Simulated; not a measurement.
Valence configurations of Ac+ (all share [Rn]). Method: scalar-relativistic Kohn-Sham, r2SCAN, spin-unpolarised, spherical densities, finite nucleus; meta-GGA in the generalised Kohn-Sham scheme; Fermi nuclear charge, rms radius 5.6697 fm; computed with a radial shooting solver on a logarithmic mesh with Libxc functionals. Energies are relative to 7s2; eigenvalues in eV.

valence          E (eV)   e(5f)   e(6d)   e(7p)   e(7s)
7s2               0.000       -       -       -  -9.273
7s1 7p1           3.806       -       -  -6.125  -9.800
5f1 7s1           3.917  -3.377       -       -  -7.997
6d1 7s1           1.284       -  -7.254       -  -8.512
6d0.5 7s1.5       0.640       -  -7.625       -  -8.935
7s1.5 7p0.5       1.943       -       -  -5.776  -9.571
5f1.5 7s0.5       6.288  -2.722       -       -  -7.625
6d2               2.508       -  -6.472       -       -
5f0.5 7s1 7p0.5   3.508  -5.218       -  -5.454  -8.884

NIST lists [Rn] 7s2 as the ground configuration; this level of theory agrees among the configurations tried. The energies are those of spherical spin-averaged densities, not of single terms.

Run times: 9 timed runs behind this took 0.14 to 0.21 s of wall time each (median 0.15 s), on one thread (processor not recorded).
